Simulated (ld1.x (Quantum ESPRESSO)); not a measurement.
# Md (Z = 101): variants of one TM potential

Base potential:

mendelevium, norm-conserving Troullier–Martins (Kleinman–Bylander form), made with ld1.x (Quantum ESPRESSO) 7.5 (PBE, scalar-relativistic). Core [Xe] 4f14 5d10, reference 5f13 6s2 6p6 6d0 7s2 7p0. Waves: 6p (bound): rc 2.20 bohr; 6d (bound, empty): rc 3.70 bohr; 5f (bound): rc 1.35 bohr; 6s (bound): rc 1.20 bohr. Local part: the s channel. Core correction: none.

Occupied shells without a wave of their own: 7s. They enter only through the test configuration that unscreens the potential.

Cutoffs, loose and tight: the cutoffs (Ry, on a coarse ladder) from which the occupation-weighted sum of valence levels, in a spherical-Bessel basis at the reference potential, stays within 10 and 1 mRy of its value at 400 Ry. They do not see the model core or the augmentation charge, which bear on the density cutoff. Test errors are all-electron minus pseudo excitation energies from the reference, over the configurations 5f13 6s2 6p6 6d0 7s1 7p0; 5f13 6s2 6p6 6d0 7s0 7p0; 5f12 6s2 6p6 6d0 7s0 7p0; 5f13 6s2 6p6 6d0.5 7s1.5 7p0; 5f13 6s2 6p5 6d0 7s2 7p0; 5f13 6s2 6p6 6d0 7s1 7p1; 5f12 6s2 6p6 6d1 7s1 7p0. A dash means not determined; rows that change the core or the reference have their own tests.

```tsv
change	outcome	cutoff, loose	cutoff, tight	bound ghosts	largest test error (meV)
base	generated	160 Ry	260 Ry	none	-246
all radii scaled by about 0.76 (s 0.92, p 1.68, d 2.82, f 1.02 bohr)	failed: run_pseudo: Errors in PS-KS equation	–	–	–	–
all radii scaled by about 0.92 (s 1.10, p 2.02, d 3.40, f 1.24 bohr)	generated	180 Ry	300 Ry	none	-448
all radii scaled by about 1.07 (s 1.28, p 2.34, d 3.94, f 1.44 bohr)	generated	160 Ry	260 Ry	none	-218
all radii scaled by about 1.15 (s 1.38, p 2.54, d 4.26, f 1.56 bohr)	generated	140 Ry	230 Ry	none	-305
all radii scaled by about 1.22 (s 1.46, p 2.68, d 4.50, f 1.64 bohr)	generated	140 Ry	230 Ry	none	-617
all radii scaled by about 1.40 (s 1.68, p 3.08, d 5.20, f 1.90 bohr)	generated, misses its reference levels by 0.39 eV	110 Ry	180 Ry	none	-2038
```

Q: What comes out with this change to the base: all radii scaled by about 1.30 (s 1.56, p 2.86, d 4.82, f 1.76 bohr)?

A: outcome: generated, misses its reference levels by 0.20 eV; cutoff, loose: 120 Ry; cutoff, tight: 200 Ry; bound ghosts: none; largest test error (meV): -1005.

Q: What comes out with this change to the base: all radii scaled by about 0.84 (s 1.00, p 1.86, d 3.12, f 1.14 bohr)?

A: outcome: generated, misses its reference levels by 0.19 eV; cutoff, loose: 230 Ry; cutoff, tight: over 300 Ry; bound ghosts: none; largest test error (meV): -1075.

Reading the sweep of the scale of all radii (base = 1) (base included, trends over the rows without a ghost): The loose cutoff falls from 230 Ry at 0.84 to 110 Ry at 1.4. A larger radius leaves more room for a smooth pseudo-wave, so fewer plane waves are needed; a smaller one forces it to follow the all-electron wave where it bends sharply. The median size of the test errors (rows with all tests solved) is not monotonic: lowest 76.4 meV at 1.07, highest 540.2 meV at 1.4. The generation fails at 0.76.

Timing: 9 timed runs behind this (1 unconverged or failed) lasted 1.1 to 5.6 s of wall time each (median 3.9 s), on one thread (processor not recorded).
